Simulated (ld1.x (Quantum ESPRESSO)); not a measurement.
**Scattering properties, TM potential for Al (Z = 13)**

| Property | Result |
| --- | --- |
| Element | Al |
| Generator | ld1.x (Quantum ESPRESSO) 7.5 |
| Type | norm-conserving Troullier–Martins (Kleinman–Bylander form) |
| Functional | PBE |
| Relativity | non-relativistic |
| Frozen core | [Ne] |
| Valence charge | 3 |
| Reference configuration | 3s2 3p1 |
| Partial waves | 3s (bound): rc 2.15 bohr; 3p (bound): rc 1.70 bohr; 3d channel at 0.4 Ry: rc 1.75 bohr |
| Local potential | all-electron potential smoothed inside 1.90 bohr (lloc = -1) |
| Core correction | a·sin(br)/r model core inside 1.70 bohr |

The phase is arctan(r·u′/u) with u = r·R(r), unwrapped; energies in Ry, scanned from -3 to 5 Ry. A pole is an energy at which the radial function vanishes at the test radius. The pseudo phase is shifted by a multiple of π to meet the all-electron one at the reference energy, and phase errors are pseudo minus all-electron; the curves can meet again beyond the range given. Levels narrower than the energy grid can be missing from the lists of poles.

For each channel, where are the poles, and over which energies does the pseudopotential scatter like the atom?

```
channel  radius (bohr)  reference energy (Ry)  poles, all-electron  poles, pseudo  unbroken range about the reference energy with phases within 0.05 rad  phase error 1 Ry above the reference energy (rad)
      s           2.35                  -0.57                 1.44     1.27, 4.85                                                              below 1.9                                             -0.009
      p           2.35                  -0.20                 2.28           2.04                                                              below 2.6                                             -0.015
      d           2.35                   0.40                 2.92           2.94                                                              below 4.9                                             +0.002
```

Phases in the s channel:

```
E (Ry)  all-electron  pseudo
 -3.00         1.256   1.254
 -2.52         1.206   1.204
 -2.04         1.127   1.123
 -1.56         0.978   0.975
 -1.08         0.626   0.623
 -0.60        -0.276  -0.276
 -0.12        -1.052  -1.056
  0.36        -1.341  -1.350
  0.84        -1.474  -1.489
  1.32        -1.554  -1.579
  1.80        -1.613  -1.655
  2.28        -1.662  -1.745
  2.76        -1.711  -1.917
  3.24        -1.766  -2.788
  3.72        -1.837  -4.345
  4.20        -1.946  -4.594
  4.68        -2.151  -4.689
```

The calculation behind this needed 1.6 s of wall time on one thread (processor not recorded).
